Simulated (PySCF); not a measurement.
NICS in rings of unrelated molecules.

NICS is the negative of the GIAO shielding at a point without a nucleus: at the ring centre (0) and 1 Å above and below it (1); zz is the component along the ring normal. Level: GIAO PBE0/pcSseg-1 (PySCF, non-relativistic, gas phase) on the GFN2-xTB geometries, one conformer each. Atom numbers follow the mapped SMILES.

Question: Order these rings by mean NICS(1)zz, lowest (most negative) first (ppm).
A. ring C5–C6–Si7–C8 in `[CH2:1]=[CH:2][C@H:3]([CH3:4])[C:5]1=[CH:6][SiH2:7][CH2:8]1`
B. ring C5–C6–C7–S8–C9 in `[cH:1]1[cH:2][s:3][c:4](-[c:5]2[cH:6][cH:7][s:8][cH:9]2)[cH:10]1`
C. ring C3–C4–C5 in `[SiH3:1][NH:2][CH:3]1[CH:4]=[CH:5]1`
D. ring C3–C4–C5–C6–P7–C8 in `[CH:1]#[C:2][c:3]1[cH:4][cH:5][cH:6][p:7][cH:8]1`
E. ring C2–C6–C7 in `[CH3:1][C@@:2]1([C:3](=[O:4])[Cl:5])[CH2:6][C@H:7]1[F:8]`
F. ring C1–C2–S3–C4–C10 in `[cH:1]1[cH:2][s:3][c:4](-[c:5]2[cH:6][cH:7][cH:8][s:9]2)[cH:10]1`
G. ring C6–C7–C8 in `[F:1][C@H:2]([Cl:3])[CH2:4][O:5][C:6]1=[CH:7][CH2:8]1`

Answer: D (-25.8), B (-23.6), F (-21.4), E (-19.7), C (-16.3), G (-12.1), A (3.1).

```
                  SMILES                                                      ring  NICS(0)  NICS(1)  NICS(1)zz  HOMA  rms pucker (Å)  ring atoms with four or more neighbours
             C#Cc1cccpc1         6-membered ring with P; formal bonds all aromatic     -7.3    -10.4      -25.8  0.95            0.00                                        0
       c1csc(-c2ccsc2)c1         5-membered ring with S; formal bonds all aromatic    -11.6    -10.4      -23.6  0.78            0.00                                        0
       c1csc(-c2cccs2)c1         5-membered ring with S; formal bonds all aromatic    -10.8     -9.7      -21.4  0.81            0.00                                        0
C[C@@]1(C(=O)Cl)C[C@H]1F            3-membered carbocycle; formal bonds all single    -39.4     -7.7      -19.7     –            0.00                                        3
           [SiH3]NC1C=C1    3-membered carbocycle; formal bonds 1 double, 2 single    -27.7     -8.3      -16.3     –            0.00                                        1
      F[C@H](Cl)COC1=CC1    3-membered carbocycle; formal bonds 1 double, 2 single    -32.8     -5.8      -12.1     –            0.00                                        1
 C=C[C@H](C)C1=C[SiH2]C1  4-membered ring with Si; formal bonds 1 double, 3 single      0.8     -2.5        3.1     –            0.00                                        2
```

NICS(0) gives another order. The isotropic NICS(1) gives another order. HOMA uses Krygowski's 1993 parameters; it is left out where a ring has a four-coordinate atom, a triple bond, no multiple bond or a kind of bond without parameters. NICS(1) and NICS(1)zz are means over the two faces.

Time and hardware: 7 timed runs behind this (PBE0/pcSseg-1 NMR shielding; inputs of 12 to 20 atoms) took 14 to 69 s of wall time each (median 36 s), on one thread of various AMD EPYC and Arm Neoverse processors (where recorded). Some hosts were shared, so the times are rough.
